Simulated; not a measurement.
A set of 12 reactions (substitution), with CCSD(T)/CBS values in kJ/mol:

```json
{"reaction": "`C#CCCCC` + CH₃NH₂ → `CCCCNC` + `C#C`", "ΔE": "43.5"}
{"reaction": "`C#CCOCF` + H₂S → `FCOCS` + `C#C`", "ΔE": "26.2"}
{"reaction": "`C#[C][GaH2]` + NH₃ → `C#CN` + `[GaH3]`", "ΔE": "112.3"}
{"reaction": "`N#CCBr` + HCl → `N#CCCl` + HBr", "ΔE": "11.9"}
{"reaction": "`CC(=N)C(N)F` + CH₃SH → `CSC(N)F` + `CC=N`", "ΔE": "23.1"}
{"reaction": "`NC[CH2][GeH3]` + NH₃ → `NCCN` + GeH₄", "ΔE": "59.9"}
{"reaction": "`C=C[SiH2]CN` + H₂S → `NCS` + `C=C[SiH3]`", "ΔE": "33.3"}
{"reaction": "`C/C([SiH3])=C\\F` + `SS` → `F/C=C(\\[SiH3])SS` + CH₄", "ΔE": "-9.5"}
{"reaction": "`C#COC=O` + `CCO` → `CCOC=O` + `C#CO`", "ΔE": "-39.0"}
{"reaction": "`FB(F)C1CO1` + `[OH][GeH3]` → `[GeH3][O]C1CO1` + `FBF`", "ΔE": "55.9"}
{"reaction": "`O[SiH2]CBr` + H₂S → `O[SiH2]CS` + HBr", "ΔE": "-6.5"}
{"reaction": "`C=[C](F)[GeH2][CH3]` + `C=N` → `C=NC(=C)F` + `[CH3][GeH3]`", "ΔE": "1.3"}
```

Computed with an electronic-structure code on PBE0-D4/def2-TZVP structures; ΔE is electronic, products minus reactants. CCSD(T)/CBS adds triple-zeta CCSD(T) − MP2 to the extrapolated MP2 energy (def2 sets, frozen cores). This one scheme is used for every species. Double bonds are as drawn, so ΔE can hold a change between cis and trans. Functionals use def2-TZVPP. B3LYP here is the variant with VWN-RPA as its local correlation; programs differ in this. For Br, Ga, Ge outer-core shells are correlated without core-valence functions, which leaves a few kJ/mol of doubt a bond. Scalar relativity is left out up to krypton. Each species was taken in one conformer, which may not be the lowest.

**Question.** Give the mean, mean absolute and largest difference (level minus CCSD(T)/CBS, kJ/mol) for: PBE-D4, r2SCAN-D4, B3LYP-D4, ωB97M-V, r2SCAN, B3LYP, HF/def2-TZVPP, SCS-MP2/def2-TZVPP, CCSD/def2-TZVPP, HF/def2-QZVPP, MP2/def2-QZVPP, SCS-MP2/def2-QZVPP, MP2/CBS(def2), CCSD/CBS(def2). (An estimate is asked.)

**Answer.** The program gave:
| level | mean | mean absolute | largest |
| --- | --- | --- | --- |
| PBE-D4 | -5.5 | 6.9 | -28.2 |
| r2SCAN-D4 | -4.3 | 5.8 | -19.6 |
| B3LYP-D4 | -4.4 | 5.3 | -21.8 |
| ωB97M-V | -2.8 | 3.5 | -16.9 |
| r2SCAN | -4.2 | 5.7 | -19.7 |
| B3LYP | -3.8 | 6.7 | -23.4 |
| HF/def2-TZVPP | -2.4 | 8.4 | -16.9 |
| SCS-MP2/def2-TZVPP | 0.4 | 1.8 | -3.1 |
| CCSD/def2-TZVPP | 0.8 | 2.6 | 7.2 |
| HF/def2-QZVPP | -2.5 | 8.6 | -17.7 |
| MP2/def2-QZVPP | 0.8 | 2.1 | -6.6 |
| SCS-MP2/def2-QZVPP | 0.4 | 1.5 | -2.7 |
| MP2/CBS(def2) | 0.8 | 2.6 | -7.6 |
| CCSD/CBS(def2) | 0.6 | 1.3 | 5.5 |

The largest T1 diagnostic in the set is 0.016, for `C#COC=O` (customary mark 0.02).

CCSD(T)/CBS is a level of theory with its own doubt, and the functionals carry their triple-zeta basis error, so these figures describe this set and don't rank the functionals.

Wall-clock times of runs on species here (2 to 19 atoms): PBE-D4/def2-TZVPP single point (43 runs), 0.2 to 4.9 s each on 2 to 4 threads, plus one NVIDIA H100 GPU for 2 of the runs; r2SCAN-D4/def2-TZVPP single point (43 runs), 0.45 to 7 s each on 2 to 4 threads, plus one NVIDIA H100 GPU for 2 of the runs; PBE0-D4/def2-TZVP relaxation (43 runs), 0.6 s to 1.7 min each on 2 to 4 threads, plus one NVIDIA H100 GPU for 2 of the runs; PBE0-D4/def2-TZVP vibrational analysis (31 runs), 1.5 s to 6.5 min each on 2 to 4 threads, plus one NVIDIA H100 GPU for one of the runs. They ran on various AMD EPYC, Arm Neoverse and Intel Xeon processors (where recorded). Some hosts and some GPUs were shared, so the times are rough. The program was a development build.
